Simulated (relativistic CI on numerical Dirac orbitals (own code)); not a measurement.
# Og⁹⁹⁺: sensitivity of the levels to the model

Base calculation: Dirac-Coulomb-Breit CI, separate exchange-only KLI orbitals for each configuration, model QED, unscaled Slater integrals.

Configuration list (outside the closed core [Ne]): 3s²3p⁶3d, 3s²3p⁵3d², 3s3p⁶3d², 3s²3p⁶4s, 3s²3p⁶4p, 3s²3p⁶4d, 3s²3p⁵3d4s, 3s²3p⁶4f, 3s²3p⁵3d4p, 3s²3p⁵3d4d, 3s²3p⁶5s, 3s²3p⁵3d4f, 3s²3p⁶5p, 3s3p⁶3d4s, 3s²3p⁶5d, 3s²3p⁶5f, 3s²3p⁶5g, 3s3p⁶3d4p, 3s3p⁶4s², 3s²3p⁶6s, 3s²3p⁵3d5s, 3p⁶3d³, 3p⁵3d⁴, 3p⁵3d³4s, 3p⁶3d²4s, 3p⁵3d²4s². Double excitations out of closed p, d and f shells are left out; levels of such configurations are missing from the list, as are those of other unlisted configurations, and high levels can miss mixing partners. These lack a partner that the ground configuration has and come out too high: 3s²3p⁵3d4p, 3s²3p⁵3d4d, 3s²3p⁵3d4f, 3s²3p⁵3d5s.

Variants: (1) valence Slater integrals scaled by 0.9; (2) QED terms removed; (3) only the first 3 configurations. Shifts of the energy above 3s²3p⁶3d ²D3/2, in eV, for the lowest level and the first level of each name with at least 55 % of one term (blank where a level changes its place among those of its configuration and J or its character, or is not in the variant):

```tsv
Level	Base	Δ(1)	Δ(2)	Δ(3)
3s²3p⁶3d ²D3/2	0.00	0.00	0.00	0.00
3s²3p⁵3d² ⁴D°1/2	487.46	+3.74	+7.48	-2.24
3s²3p⁶3d ²D5/2	664.41	+0.01	-1.15	-0.20
3s²3p⁵3d² ⁴G°9/2	1131.64	+3.55	+6.39	-2.31
3s²3p⁵3d² ²H°11/2	1148.52	+1.36	+6.40	-2.29
3s²3p⁵3d² ²G°9/2	1182.65	-1.62	+6.40	-2.27
3s²3p⁵3d² ²F°5/2	1228.86	-5.97	+6.39	-1.91
3s²3p⁵3d² ²P°1/2	1239.05	-6.80	+6.40	-2.27
3s²3p⁵3d² ⁴G°11/2	1792.44	+2.45	+5.31	-2.34
3s3p⁶3d² ⁴F3/2	4883.74	+2.43	+30.44	-1.40
3s²3p⁵3d² ²H°9/2	5126.47	+0.42	+8.50	-2.35
3s3p⁶3d² ⁴F7/2	5541.04	+2.76	+29.34	-1.51
3s3p⁶3d² ⁴F5/2	5546.94	+2.28	+29.34	-1.46
3s3p⁶3d² ⁴P3/2	5560.89	+1.23	+29.34	-1.43
3s3p⁶3d² ²G9/2	5569.42	-0.53	+29.34	-1.53
3s3p⁶3d² ²G7/2	5588.19	-2.11	+29.35	-1.58
3s3p⁶3d² ²P3/2	5596.41	-2.42	+29.36	-1.36
3s3p⁶3d² ²P1/2	5607.82	-3.35	+29.36	-1.35
3s²3p⁶4s ²S1/2	5658.20	+0.29	-12.31	
3s²3p⁶4p ²P°1/2	5826.73	+0.32	-4.47
```

At this charge energies of transitions that change n are usually good to better than 1 %, and those within a shell (Δn = 0) to a few per cent.

Ionisation energy from the two ground configurations alone: base 16816.6 eV.

LS names give the leading component of a level, which can be under half, so a name can repeat, a term be missing and a line seem to break the LS rules.

Timing: 4 timed runs behind this took 0.13 to 2.3 s of wall time each, on one thread of Intel Xeon Platinum 8375C (Ice Lake). The hosts were shared with other jobs.
